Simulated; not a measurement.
One change: `[SH][Zn][Cl]` becomes `[OH][Zn][SH]`.

PBE0-D4/def2-TZVP geometries, multiplicity 1. Each molecule was computed in one conformer, which needn't be the lowest.

Scalar relativity is left out up to krypton.

| property | `[SH][Zn][Cl]` |
| --- | --- |
| HOMO energy (ωB97M-V/def2-TZVPP) / eV | -9.92 |
| vertical ionisation energy (CCSD(T)/def2-TZVPP) / eV | 10.02 |
| size of the dipole moment (PBE/def2-TZVPP) / D | 1.21 |
| HOMO–LUMO gap (PBE/def2-TZVPP) / eV | 4.36 |
| ideal-gas entropy at 298 K and 1 bar (rigid rotor, harmonic PBE0-D4/def2-TZVP) / J/(mol·K) | 306 |
| HOMO energy (PBE0/def2-TZVPP) / eV | -7.74 |

Question: Give the same properties after the change, and the shifts. (Estimate.)

Answer: the program gave:
```json
{"property": "HOMO energy (ωB97M-V/def2-TZVPP) / eV", "`[OH][Zn][SH]`": "-9.70", "shift": "0.22"}
{"property": "vertical ionisation energy (CCSD(T)/def2-TZVPP) / eV", "`[OH][Zn][SH]`": "9.85", "shift": "-0.17"}
{"property": "size of the dipole moment (PBE/def2-TZVPP) / D", "`[OH][Zn][SH]`": "1.43", "shift": "0.22"}
{"property": "HOMO–LUMO gap (PBE/def2-TZVPP) / eV", "`[OH][Zn][SH]`": "4.42", "shift": "0.06"}
{"property": "ideal-gas entropy at 298 K and 1 bar (rigid rotor, harmonic PBE0-D4/def2-TZVP) / J/(mol·K)", "`[OH][Zn][SH]`": "307", "shift": "1"}
{"property": "HOMO energy (PBE0/def2-TZVPP) / eV", "`[OH][Zn][SH]`": "-7.51", "shift": "0.23"}
```

With PBE0 the HOMO rises by 0.23 eV and the LUMO rises by 0.28 eV, so the gap widens by about 0.05 eV. PBE moves the HOMO by 0.24 eV and ωB97M-V by 0.22 eV. The zero-point energy changes by 30.8 kJ/mol with +3 modes. Dipoles are sizes alone; their direction can turn.

Wall times of runs on species here (4 to 5 atoms): PBE0-D4/def2-TZVPP single point (2 runs), 1.2 to 2.1 s each; B97M-V/def2-TZVPP single point (2 runs), 3.2 to 4.8 s each; wB97M-V/def2-TZVPP single point (2 runs), 4 to 7 s each; PBE0-D4/def2-TZVP relaxation (2 runs), 7 to 17 s each; PBE0-D4/def2-TZVP vibrational analysis (2 runs), 20 to 43 s each. They ran on 2 to 4 threads of AMD EPYC 7R13 or Arm Neoverse V2. The hosts were shared, and the program was a development build.
